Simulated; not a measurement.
Program: an electronic-structure code. Geometries: PBE0-D4/def2-TZVP. ΔE: electronic, gas phase. CCSD(T)/CBS adds triple-zeta CCSD(T) − MP2 to the extrapolated MP2 energy (def2 sets, frozen cores). This one scheme is used for every species. Functionals use def2-TZVPP. HSE06 is defined as in plane-wave codes. One conformer a species, not always the lowest.

Reaction (β-hydride elimination): `C[CH2][Al]([OH])[Cl]` → `[OH][AlH][Cl]` + `C=C`

`C[CH2][Al]([OH])[Cl]`:

Cartesian coordinates in Å:
```
C 1.156 -1.193 0.300
C -0.077 -0.382 0.693
Al -0.666 0.953 -0.587
O -2.015 1.915 -0.254
Cl 0.343 1.249 -2.412
H 2.028 -0.553 0.142
H 0.999 -1.744 -0.631
H 1.421 -1.922 1.071
H 0.087 0.135 1.646
H -0.931 -1.045 0.883
H -2.345 2.585 -0.851
```

`[OH][AlH][Cl]`:

Cartesian coordinates in Å:
```
O -0.764 0.859 0.582
Al 0.362 -0.304 0.120
Cl 0.463 -0.918 -1.882
H -1.382 1.276 -0.015
H 1.321 -0.912 1.195
```

`C=C`:

Z-matrix (Å, degrees):
```
C
C 1 1.323
H 1 1.085 2 121.7
H 1 1.085 2 121.7 3 -180.0
H 2 1.085 1 121.7 3 -0.0
H 2 1.085 1 121.7 3 -180.0
```

```
             level  ΔE (kJ/mol)  difference from CCSD(T)/CBS
         revPBE-D4        143.3                          5.1
         r2SCAN-D4        149.9                         11.7
          HSE06-D4        157.5                         19.3
      CAM-B3LYP-D4        140.4                          2.2
            B2PLYP        129.9                         -8.3
              BLYP        106.4                        -31.8
            r2SCAN        147.4                          9.2
           r2SCAN0        153.6                         15.4
             HSE06        150.3                         12.1
           LC-ωPBE        157.1                         18.9
RPA@PBE/def2-TZVPP        128.1                        -10.1
       HF/def2-SVP        118.7                        -19.5
     CCSD/def2-SVP        135.9                         -2.3
    MP2/def2-TZVPP        148.3                         10.1
   CCSD/def2-TZVPP        134.8                         -3.4
    CCSD/CBS(def2)        136.9                         -1.3
       CCSD(T)/CBS        138.2                            0
```

Largest T1 diagnostic among the species: 0.011.

Leaving LDA and LC-ωPBE aside and taking each functional with its dispersion term where it has one, the values, not all of them listed here, spread over 34.1 kJ/mol, from BLYP-D4 to PBE0-D4. LDA lies +38.4 kJ/mol from PBE without D4. In def2-TZVPP, CCSD(T) changes the Hartree–Fock value by +30.3 kJ/mol (the triples alone add +1.4 kJ/mol) and MP2 changes it by +42.3 kJ/mol.

CCSD(T)/CBS has its own doubt, a few kJ/mol and more with outer-core shells, so smaller differences from it don't rank the levels.

Wall-clock times of runs on species here (5 to 11 atoms): CCSD(T)/def2-SVP single point (3 runs), 0.35 to 4.3 s each on 2 to 4 threads; LC-wPBE/def2-TZVPP single point, 0.65 s on 2 threads; HSE06-D4/def2-TZVPP single point, 0.9 s on 2 threads; CAM-B3LYP-D4/def2-TZVPP single point (3 runs), 0.75 to 3.4 s each on 2 to 4 threads; CCSD(T)/def2-TZVPP single point (3 runs), 2.7 s to 2.5 min each on 2 to 4 threads; PBE0-D4/def2-TZVP vibrational analysis (3 runs), 12 s to 2.5 min each on 2 to 4 threads. They ran on AMD EPYC 7R13 or Arm Neoverse V2 (where recorded). Some hosts were shared with other jobs. The program was a development build.
